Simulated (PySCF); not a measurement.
## U⁷³⁺: ionisation energy

U⁷³⁺ [Ar] 3d1 (2D) → U⁷⁴⁺ [Ar] (1S), as a difference of total energies. All numbers are calculated (PySCF 2.14, no relativity, point nucleus, in an uncontracted even-tempered set (16 s from 24 bohr⁻², ratio 2.5; 10 p from 31 bohr⁻², ratio 2.5; 7 d from 31 bohr⁻², ratio 2.5; 4 f from 110 bohr⁻², ratio 2.7; 3 g from 160 bohr⁻², ratio 2.7)). Correlated levels: outer shells: [Ne] frozen; virtual orbitals above 40 to 60 times the deepest correlated orbital energy dropped. The calculations carry no spin-orbit coupling.

```json
{"method": "UHF", "ionisation energy (eV)": "8997.7"}
{"method": "PBE", "ionisation energy (eV)": "8999.8"}
{"method": "PBE0", "ionisation energy (eV)": "8999.7"}
{"method": "r2SCAN", "ionisation energy (eV)": "9001.3"}
{"method": "revPBE", "ionisation energy (eV)": "8999.8"}
{"method": "MP2 (outer shells)", "ionisation energy (eV)": "8995.9"}
{"method": "SCS-MP2 (outer shells)", "ionisation energy (eV)": "8995.9"}
```

Question: Estimate what LDA gives.

Answer: 8997.6 eV, closest to UHF among the rows shown.

Question: Estimate what TPSS gives.

Answer: 8998.8 eV, closest to PBE0 among the rows shown.

A first-order spin-orbit estimate (lowest level to lowest level, LS coupling) adds 113.1 eV.

All relativistic terms are absent from these numbers, so their closeness to the reference says little about the methods.

First order in ζ underestimates the shift of j = l − 1/2 levels at high Z.

For comparison: 9210 ± 90 eV (theoretical estimate listed by NIST; NIST Atomic Spectra Database, ionization energies).
